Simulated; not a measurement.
Reactions of `O[SiH2][SiH](O)F`.

Computed with an electronic-structure code on PBE0-D4/def2-TZVP structures; ΔE is electronic, products minus reactants. CCSD(T)/CBS is the MP2 limit (def2-TZVPP, def2-QZVPP) plus CCSD(T) − MP2 in def2-TZVPP, frozen cores. This one scheme is used for every species. DFT in def2-TZVPP. For Ge outer-core shells are correlated without core-valence functions, which leaves a few kJ/mol of doubt a bond. Scalar relativity is left out up to krypton. Each species was taken in one conformer, which may not be the lowest.

```json
{"reaction": "`O[SiH2][SiH](O)F` + `C#[C][GeH2][Cl]` → `O[SiH](F)[SiH2]Cl` + `C#[C][GeH2][OH]`", "PBE-D4 (eV)": "0.34"}
{"reaction": "`O[SiH2][SiH](O)F` + `C=CNC` → `C=C[Si@@H](O)[Si@@H](O)F` + CH₃NH₂", "PBE-D4 (eV)": "-0.25"}
{"reaction": "`O[SiH2][SiH](O)F` + H₂S → `O[SiH](F)S` + silanol", "PBE-D4 (eV)": "-0.74"}
{"reaction": "`O[SiH2][SiH](O)F` + `O=C1C[SiH2]1` → `O[SiH2][SiH2]F` + `O=C1C[SiH]1O`", "PBE-D4 (eV)": "0.24"}
{"reaction": "`O[SiH2][SiH](O)F` + `PS` → `O[SiH2]PS` + `O[SiH2]F`", "PBE-D4 (eV)": "-0.38"}
{"reaction": "`O[SiH2][SiH](O)F` + `CC(O)=S` → `CC(=S)O[SiH2]O` + `O[SiH2]F`", "PBE-D4 (eV)": "-0.68"}
{"reaction": "`O[SiH2][SiH](O)F` + `C[O][AlH][Cl]` → `O[Si@H](Cl)[Si@@H](O)F` + `C[O][AlH2]`", "PBE-D4 (eV)": "0.58"}
{"reaction": "`O[SiH2][SiH](O)F` + `O[SiH](O)O` → `O[SiH](O)O[SiH](O)F` + silanol", "PBE-D4 (eV)": "-1.34"}
{"reaction": "`O[SiH2][SiH](O)F` + `CN([SiH3])[SiH2]Cl` → `CN([SiH2]Cl)[SiH](O)F` + `O[SiH2][SiH3]`", "PBE-D4 (eV)": "-0.36"}
{"reaction": "`O[SiH2][SiH](O)F` + `CN[SiH2]O` → `CN([SiH2]O)[SiH](O)F` + silanol", "PBE-D4 (eV)": "-0.77"}
```

Q: Give the CCSD(T)/CBS values in the same order. (An estimate is asked.)

A: Computed: 0.37, -0.40, -0.87, 0.25, -0.46, -1.00, 0.66, -1.65, -0.36, -1.03 eV.

Largest T1 diagnostic: 0.017, for `O=C1C[SiH2]1`.

Wall-clock times of runs on species here (3 to 15 atoms): PBE-D4/def2-TZVPP single point (28 runs), 0.2 to 9.5 s each on 2 to 4 threads, plus one NVIDIA H100 GPU for 5 of the runs; PBE0-D4/def2-TZVP vibrational analysis (22 runs), 2.9 s to 3.6 min each on 2 to 4 threads. They ran on various AMD EPYC, Arm Neoverse and Intel Xeon processors (where recorded). Some hosts and some GPUs were shared with other jobs. The program was a development build.
